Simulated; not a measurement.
Reactions of `FC(Cl)C(F)(F)F`.

Isolated molecules relaxed with PBE0-D4/def2-TZVP; ΔE leaves out vibrations. CCSD(T)/CBS is the MP2 limit (def2-TZVPP, def2-QZVPP) plus CCSD(T) − MP2 in def2-TZVPP, frozen cores. This one scheme is used for every species. Functionals use def2-TZVPP. For Br, Se outer-core shells are correlated without core-valence functions, which leaves a few kJ/mol of doubt a bond. Scalar relativity is left out up to krypton. Each species was taken in one conformer, which may not be the lowest.

| reaction | B2PLYP (kJ/mol) | PBE0-D4 (kJ/mol) | CCSD(T)/CBS(def2) (kJ/mol) |
| --- | --- | --- | --- |
| `FC(Cl)C(F)(F)F` + HCl → `FC(F)(F)C(Cl)Cl` + H–F | 0 | -4 | -13 |
| `FC(Cl)C(F)(F)F` + H–F → `FC(F)C(F)(F)F` + HCl | -14 | -10 | -3 |
| `FC(Cl)C(F)(F)F` + `C[SeH]` → `C[Se]C(F)(F)F` + `FCCl` | 10 | 11 | 12 |
| `FC(Cl)C(F)(F)F` + HBr → `FC(Cl)C(F)(F)Br` + H–F | 39 | 36 | 27 |
| `FC(Cl)C(F)(F)F` + `FC[SiH3]` → `F[C@@H]([SiH3])[C@@H](F)Cl` + trifluoromethane | -16 | -16 | -16 |
| `FC(Cl)C(F)(F)F` + `ClBCl` → `FC(F)(F)B(Cl)Cl` + `FCCl` | -13 | -13 | -9 |
| `FC(Cl)C(F)(F)F` + `BO` → `BOC(F)Cl` + trifluoromethane | 7 | 10 | 14 |
| `FC(Cl)C(F)(F)F` + H₂ → `FCC(F)(F)F` + HCl | -94 | -88 | -91 |
| `FC(Cl)C(F)(F)F` → `FC(F)(F)Cl` + `[CH]F` | 376 | 400 | 381 |
| `FC(Cl)C(F)(F)F` → `FC(F)Cl` + `F[C]F` | 249 | 275 | 259 |

Largest T1 diagnostic: 0.018, for `[CH]F`.

Wall-clock times of runs on species here (2 to 11 atoms): PBE0-D4/def2-TZVPP single point (23 runs), 0.05 to 8 s each on 2 to 4 threads; PBE0-D4/def2-TZVP vibrational analysis (22 runs), 0.15 s to 3 min each on 2 to 4 threads, plus one NVIDIA H100 GPU for one of the runs. They ran on various AMD EPYC, Arm Neoverse and Intel Xeon processors (where recorded). Some hosts and some GPUs were shared, so the times are rough. The program was a development build.
